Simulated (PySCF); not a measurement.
## Peak assignment

Geometry:
```tsv
atom	x (Å)	y (Å)	z (Å)
C1	2.461	0.297	-0.094
N2	1.232	-0.347	-0.503
C3	0.031	0.225	-0.100
C4	-0.226	1.594	0.193
C5	-1.558	1.678	0.451
O6	-2.145	0.478	0.344
C7	-1.178	-0.417	0.011
C8	-1.557	-1.844	-0.182
H9	2.573	0.372	0.996
H10	3.301	-0.267	-0.496
H11	2.490	1.302	-0.514
H12	1.241	-1.348	-0.354
H13	0.479	2.399	0.208
H14	-2.181	2.510	0.715
H15	-0.899	-2.500	0.389
H16	-2.579	-1.988	0.159
H17	-1.494	-2.131	-1.232
```

Calculated, not measured (PySCF 2.14.0 with density-fitted response routines): GFN2-xTB geometry, GIAO PBE0/pcSseg-1 shieldings. Non-relativistic Hamiltonian, in vacuum, single conformer, equivalent nuclei averaged.

Chemical shifts δ = σref − σ; ¹³C (σ = 186.93 ppm), ¹H (σ = 31.72 ppm) vs TMS, all at this level.

(1) Assign these signals to the numbered atoms. ¹³C{¹H} NMR (computed): δ 143.2, 140.0, 134.9, 107.2, 35.2, 12.9.

(2) Assign these signals to the numbered atoms. ¹H NMR (400 MHz, computed): δ 7.19 (m, 1H), 6.30 (m, 1H), 2.96 (s, 3H), 2.33 (s, 3H), 1.93 (br s, 1H).

Results:

(1) 
| δ (ppm) | atoms | environment | reason |
| --- | --- | --- | --- |
| 143.2 | C5 | aromatic CH next to the ring oxygen | – |
| 140.0 | C3 | aromatic carbon bearing nitrogen | an ipso carbon deshielded by its heteroatom |
| 134.9 | C7 | substituted aromatic carbon next to the ring oxygen | – |
| 107.2 | C4 | aromatic CH | resonance donation from the substituent shields this position |
| 35.2 | C1 | methyl carbon bonded to N | pulled downfield by the heteroatom |
| 12.9 | C8 | methyl carbon on an aromatic ring | aliphatic region, no heteroatom directly attached |

(2) 
| δ (ppm) | atoms | environment | reason |
| --- | --- | --- | --- |
| 7.19 | H14 | hydrogen on an aromatic CH next to the ring oxygen | the ring current deshields protons in the ring plane |
| 6.30 | H13 | hydrogen on an aromatic CH | π donation from the O or N substituent shields it against benzene |
| 2.96 | H9/H10/H11 | hydrogen on a methyl carbon bonded to N | its carbon carries N, which withdraws density |
| 2.33 | H15/H16/H17 | hydrogen on a methyl carbon on an aromatic ring | benzylic-type position, deshielded by the ring |
| 1.93 | H12 | hydrogen on an aniline-type nitrogen | exchangeable, gas-phase position |

OH/NH shifts are gas-phase values; hydrogen bonding in solution moves them, usually downfield. Shifts are as computed. Against solution values, carbons near 30 ppm lie about +3 ppm off and those near 130 ppm about +5 ppm. Of 1211 compounds with measured shifts, 218 miss one by over three times the rms of a fit or turn the order of signals round; such compounds aren't used in these exercises. Multiplicities follow the n + 1 count of equivalent neighbours, as no J values were calculated; m marks all less simple cases, F and P coupling included.

The PBE0/pcSseg-1 NMR shielding run behind this (17 atoms in its input) took 25 s (wall time) on one thread of Arm Neoverse V2, with a peak memory of 0.82 GiB. The host was shared with other jobs, which can slow a run.
